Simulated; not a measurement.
All values below come from CAM-B3LYP-D3(BJ)/def2-SVP run with an electronic-structure code. No frequencies were computed at this level.

Input:
```yaml
crystal:
  periodic: [false, false, false]
  atoms:
    - { symbol: O, position_ang: [3.700406, -1.136113, -0.042233] }
    - { symbol: C, position_ang: [3.05395, -0.135369, 0.114652] }
    - { symbol: C, position_ang: [1.581829, -0.063156, 0.056723] }
    - { symbol: C, position_ang: [0.844532, -1.220028, -0.196171] }
    - { symbol: C, position_ang: [-0.533887, -1.169136, -0.255087] }
    - { symbol: C, position_ang: [-1.177736, 0.047915, -0.063482] }
    - { symbol: C, position_ang: [-2.680937, 0.109432, -0.0944] }
    - { symbol: F, position_ang: [-3.141269, 1.284625, -0.548468] }
    - { symbol: F, position_ang: [-3.211415, -0.052275, 1.133593] }
    - { symbol: F, position_ang: [-3.225619, -0.840424, -0.866833] }
    - { symbol: C, position_ang: [-0.455461, 1.207477, 0.194176] }
    - { symbol: C, position_ang: [0.923635, 1.149528, 0.25185] }
    - { symbol: H, position_ang: [3.539363, 0.838278, 0.321565] }
    - { symbol: H, position_ang: [1.374192, -2.14901, -0.34326] }
    - { symbol: H, position_ang: [-1.111015, -2.059311, -0.452727] }
    - { symbol: H, position_ang: [-0.974265, 2.142352, 0.341329] }
    - { symbol: H, position_ang: [1.493698, 2.045214, 0.448775] }
basis:
  gaussian: { orbitals: def2-svp }
hamiltonian:
  xc: cam_b3lyp
  dispersion: d3bj
relax:
  max_steps: 150
```

Output:

```
Functional definition: CAM-B3LYP
2183 factors; integrals over basis functions are off by at most 3.6e-4 eV
592 factors; integrals over basis functions are off by at most 5.7e-7 eV
mean field evaluation 1: about -18546.0576 eV, gradient 6.3e1 eV
mean field evaluation 2: about -18543.9481 eV, gradient 7.7e1 eV
mean field evaluation 4: about -18553.9645 eV, gradient 4.4e0 eV
mean field evaluation 8: about -18554.0737 eV, gradient 8.1e-2 eV
mean field evaluation 16: about -18554.0737 eV, gradient 6.5e-5 eV
mean field -18554.07373949 eV, -681.8496335233 hartree, gradient 6.5e-5 eV, S^2 0.000000; 0 other end points of the search recorded, 0 dependent functions left out
reference -18554.07385936 eV, -681.8496379285 hartree; 44, 44 occupied and 149, 149 virtual orbitals, 2183 factors
relax step   1: F+E_penalty+E_count = -18554.46132598 eV  Δ(F+E_penalty+E_count) = +0.000e0 eV  max|allowed force component| = 8.190e-1 eV/Å  Δτ_max = 0.0000 Å  (32 SCF iters, accepted)
these checks for a lower state are left out or cut short: starts, cluster_reference, orbital_swaps, neighbouring_geometries, increment
2183 factors; integrals over basis functions are off by at most 3.6e-4 eV
592 factors; integrals over basis functions are off by at most 5.7e-7 eV
mean field -18554.10362079 eV, -681.8507316410 hartree, gradient 2.6e-5 eV, S^2 0.000000; 0 other end points of the search recorded, 0 dependent functions left out
reference -18554.10374110 eV, -681.8507360622 hartree; 44, 44 occupied and 149, 149 virtual orbitals, 2183 factors
relax step   2: F+E_penalty+E_count = -18554.49081854 eV  Δ(F+E_penalty+E_count) = -2.949e-2 eV  max|allowed force component| = 2.486e-1 eV/Å  Δτ_max = 0.0254 Å  (35 SCF iters, accepted)
these checks for a lower state are left out or cut short: starts, cluster_reference, orbital_swaps, neighbouring_geometries, increment
2183 factors; integrals over basis functions are off by at most 3.6e-4 eV
592 factors; integrals over basis functions are off by at most 5.7e-7 eV
mean field evaluation 32: about -18554.1062 eV, gradient 2.6e-5 eV
mean field -18554.10622328 eV, -681.8508272808 hartree, gradient 2.6e-5 eV, S^2 0.000000; 0 other end points of the search recorded, 0 dependent functions left out
reference -18554.10634378 eV, -681.8508317088 hartree; 44, 44 occupied and 149, 149 virtual orbitals, 2183 factors
relax step   3: F+E_penalty+E_count = -18554.49317946 eV  Δ(F+E_penalty+E_count) = -2.361e-3 eV  max|allowed force component| = 3.387e-2 eV/Å  Δτ_max = 0.0098 Å  (36 SCF iters, accepted)
these checks for a lower state are left out or cut short: starts, cluster_reference, orbital_swaps, neighbouring_geometries, increment
2183 factors; integrals over basis functions are off by at most 3.6e-4 eV
592 factors; integrals over basis functions are off by at most 5.7e-7 eV
mean field -18554.10627113 eV, -681.8508290390 hartree, gradient 1.1e-5 eV, S^2 0.000000; 0 other end points of the search recorded, 0 dependent functions left out
reference -18554.10639162 eV, -681.8508334669 hartree; 44, 44 occupied and 149, 149 virtual orbitals, 2183 factors
relax step   4: F+E_penalty+E_count = -18554.49320926 eV  Δ(F+E_penalty+E_count) = -2.980e-5 eV  max|allowed force component| = 6.229e-2 eV/Å  Δτ_max = 0.0062 Å  (30 SCF iters, accepted)
these checks for a lower state are left out or cut short: starts, cluster_reference, orbital_swaps, neighbouring_geometries, increment
2183 factors; integrals over basis functions are off by at most 3.6e-4 eV
592 factors; integrals over basis functions are off by at most 5.7e-7 eV
mean field -18554.10650414 eV, -681.8508376022 hartree, gradient 2.6e-5 eV, S^2 0.000000; 0 other end points of the search recorded, 0 dependent functions left out
reference -18554.10662458 eV, -681.8508420280 hartree; 44, 44 occupied and 149, 149 virtual orbitals, 2183 factors
relax step   5: F+E_penalty+E_count = -18554.49346356 eV  Δ(F+E_penalty+E_count) = -2.543e-4 eV  max|allowed force component| = 7.484e-3 eV/Å  Δτ_max = 0.0283 Å  (36 SCF iters, accepted)
2183 factors; integrals over basis functions are off by at most 3.6e-4 eV
592 factors; integrals over basis functions are off by at most 5.7e-7 eV
mean field evaluation 64: about -18554.1065 eV, gradient 6.6e-5 eV
mean field -18554.10650414 eV, -681.8508376022 hartree, gradient 2.6e-5 eV, S^2 0.000000; 1 other end points of the search recorded, 0 dependent functions left out
reference -18554.10662458 eV, -681.8508420280 hartree; 44, 44 occupied and 149, 149 virtual orbitals, 2183 factors
Total energy: -18554.49358399 eV, -681.8650625243 hartree
Atom 0 at     3.696753    -1.142558    -0.029828 Å, force    -0.000225    -0.001619     0.000111 eV/Å
Atom 1 at     3.061007    -0.133598     0.123894 Å, force     0.000059     0.000000    -0.000181 eV/Å
Atom 2 at     1.578625    -0.065316     0.058032 Å, force     0.000346    -0.000702     0.001812 eV/Å
Atom 3 at     0.842442    -1.225623    -0.195633 Å, force    -0.002811    -0.001587     0.000148 eV/Å
Atom 4 at    -0.541440    -1.167156    -0.259057 Å, force     0.002655     0.002959    -0.000227 eV/Å
Atom 5 at    -1.190924     0.053777    -0.067305 Å, force    -0.000315     0.001677     0.000493 eV/Å
Atom 6 at    -2.695163     0.106855    -0.084410 Å, force    -0.000208    -0.007484     0.000049 eV/Å
Atom 7 at    -3.142274     1.290720    -0.513074 Å, force     0.000630     0.005984     0.001646 eV/Å
Atom 8 at    -3.201451    -0.085880     1.138942 Å, force    -0.000067     0.002137     0.000825 eV/Å
Atom 9 at    -3.212887    -0.835422    -0.877405 Å, force    -0.000333     0.005729    -0.000158 eV/Å
Atom 10 at    -0.463123     1.215341     0.181120 Å, force    -0.002408     0.004558    -0.001031 eV/Å
Atom 11 at     0.923874     1.151898     0.244748 Å, force     0.002343    -0.002538    -0.000773 eV/Å
Atom 12 at     3.566654     0.842539     0.332358 Å, force    -0.000231     0.000864    -0.000455 eV/Å
Atom 13 at     1.381752    -2.162867    -0.342764 Å, force     0.001984     0.001190     0.000645 eV/Å
Atom 14 at    -1.127371    -2.063733    -0.464518 Å, force     0.003293    -0.005799    -0.000890 eV/Å
Atom 15 at    -0.982709     2.164682     0.316914 Å, force    -0.004096    -0.006905    -0.001675 eV/Å
Atom 16 at     1.506237     2.056341     0.437990 Å, force    -0.000613     0.001537    -0.000338 eV/Å
Dipole moment:     0.033740     0.341038     0.044249 e Å
```

Cost: about 2.4 core-minutes (a rough figure).
